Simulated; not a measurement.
Values are calculated unless marked as measured or tabulated.
Fractional charge and spin in the 6s shell of mendelevium: the spin-up occupation runs from 0 to 1 and the spin-down occupation from 0 to 1; the fullest corner is Md2+, [Xe] 4f14 5d10 5f(up 6.5, down 6.5) 6p6 6s(up 1, down 1). Code: a radial shooting solver on a logarithmic mesh with Libxc functionals. Model: scalar-relativistic Kohn-Sham, BLYP, spin-polarised, spherical densities, finite nucleus; Fermi nuclear charge, rms radius of each element as measured or else 0.836 A^(1/3) + 0.57 fm. Energy (eV) above the fullest corner. The planes named below are the two flat planes that join the four corners, with an edge along up + down = one added electron.

\begin{tabular}{lrrr}
down \ up & 0 & 0.5 & 1 \\ \hline
0 & 182.506 & 131.121 & 83.516 \\
0.5 & 131.121 & 83.711 & 39.979 \\
1 & 83.516 & 39.979 & 0.000 \\
\end{tabular}

Corners above the fullest one (they belong to Md3+ and the next ion): (up 1, down 0) 83.516 eV, (up 0, down 1) 83.516 eV, (up 0, down 0) 182.51 eV. With half an added electron in each spin the energy lies 0.194 eV from the planes, and with half an added electron in spin up alone -1.890 eV. The planes are only a guide here: the flat-plane condition holds for ground states with one frontier orbital, while this shell lies below other occupied shells, so the corners above the fullest one are inner-hole states and not the ground states of those ions.

Time and hardware: 6 timed runs behind this needed 0.32 to 2.9 s of wall time each (median 0.34 s), on one thread (processor not recorded).
